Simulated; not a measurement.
`[NH2][AlH][Br]` + `F[C](F)F`• → `[NH2][Al][Br]`• + `FC(F)F`  (hydrogen abstraction from the Al–H bond)

Calculated with an electronic-structure code (gas phase, PBE0-D4/def2-TZVP geometries, no zero-point term in ΔE). CCSD(T)/CBS is the MP2 limit (def2-TZVPP, def2-QZVPP) plus CCSD(T) − MP2 in def2-TZVPP, frozen cores. This one scheme is used for every species. DFT in def2-TZVPP. B3LYP here is the variant with VWN-RPA as its local correlation; programs differ in this. Open shells (•) are unrestricted, without spin–orbit coupling. For Br outer-core shells are correlated without core-valence functions, which leaves a few kJ/mol of doubt a bond. Scalar relativity is left out up to krypton. One conformer a species, not always the lowest.

```tsv
level	ΔE (kcal/mol)
B3LYP-D4	-23.0
CAM-B3LYP-D4	-22.4
```

What does CCSD(T)/CBS give? (Estimate.)

The program gave: -24.7 kcal/mol. The listed levels differ from it by 1.7, 2.3 kcal/mol.

What do rigid-rotor, harmonic-oscillator terms from PBE0-D4/def2-TZVP frequencies (298.15 K, 1 bar) make of the CCSD(T)/CBS value? (An estimate is asked.)

Computed: ΔZPE = +3.5 kcal/mol, ΔH = -21.3 kcal/mol, ΔS = -3 J/(mol·K), ΔG = -21.2 kcal/mol. Open shells count their whole term as degenerate.

Largest T1 diagnostic among the species: 0.014.

Leaving LDA and LC-ωPBE aside and taking each functional with its dispersion term where it has one, the values, not all of them listed here, spread over 4.3 kcal/mol, from PBE-QIDH to B97M-V. LDA lies −2.9 kcal/mol from PBE without D4. At CCSD(T), def2-SVP lies +1.6 kcal/mol from the extrapolated value and def2-TZVPP +0.2 kcal/mol.

CCSD(T)/CBS has its own doubt, a few kJ/mol and more with outer-core shells, so smaller differences from it don't rank the levels.

Wall times of runs on species here (4 to 6 atoms): LC-wPBE/def2-TZVPP single point (2 runs), 0.7 to 3 s each on 2 to 4 threads; CAM-B3LYP-D4/def2-TZVPP single point (4 runs), 0.7 to 4.2 s each on 2 to 4 threads; CCSD(T)/def2-TZVPP single point (4 runs), 4.3 to 42 s each on 2 to 4 threads, plus one NVIDIA H100 GPU for one of the runs; PBE0-D4/def2-TZVP vibrational analysis (4 runs), 11 to 80 s each on 2 to 4 threads. They ran on AMD EPYC 7R13 or Arm Neoverse V2 (where recorded). Some hosts and some GPUs were shared with other jobs. The program was a development build.
